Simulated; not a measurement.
Exchange energies: the exact (Fock) value of the Kohn-Sham orbitals and density-functional approximations, as 100 (|E| - |E exact|)/|E exact|, negative where the magnitude is too small. Species: Sc3+ [Ar]; Mn+ [Ar] 3d5 4s1; Ir4+ [Xe] 4f14 5d5; Lr+ [Rn] 5f14 7s2; Cn [Rn] 5f14 6d10 7s2. Method: non-relativistic Kohn-Sham, PBE, spin-polarised, spherical densities, point nucleus; computed with a radial shooting solver on a logarithmic mesh with Libxc functionals. Every spin shell is full or empty, so the densities are truly spherical. Functionals are evaluated on that one density, not self-consistently.

| functional | Sc3+ | Mn+ | Ir4+ | Lr+ | Cn |
|---|---|---|---|---|---|
| exact (hartree) | -37.3084 | -50.7862 | -322.669 | -519.616 | -595.266 |
| LDA | -7.36 | -6.44 | -3.84 | -3.35 | -3.28 |
| B88 | -0.03 | +0.22 | +0.11 | +0.08 | +0.02 |
| PBE | -0.57 | -0.29 | -0.30 | -0.30 | -0.35 |
| PW91 | -0.14 | +0.14 | +0.09 | +0.07 | +0.01 |
| PW86 | +0.33 | +0.45 | -0.33 | -0.44 | -0.52 |
| WC | -1.47 | -1.05 | -0.59 | -0.52 | -0.56 |
| AM05 | -6.51 | -5.77 | -3.63 | -3.20 | -3.14 |
| SOGGA | -3.32 | -2.81 | -1.80 | -1.59 | -1.60 |
| APBE | +0.49 | +0.69 | +0.29 | +0.23 | +0.15 |
| revTPSS | -0.59 | -0.50 | -0.86 | -0.85 | -0.90 |
| SCAN | +0.29 | +0.40 | +0.10 | +0.01 | -0.06 |
| r2SCAN | 0.00 | +0.13 | -0.14 | -0.22 | -0.27 |
| Tao-Mo | -0.29 | -0.27 | -0.79 | -0.80 | -0.84 |
| MVS | -0.18 | +0.03 | +0.11 | +0.05 | 0.00 |

Time and hardware: 5 timed runs behind this took 0.19 to 0.55 s of wall time each (median 0.41 s), on one thread (processor not recorded).
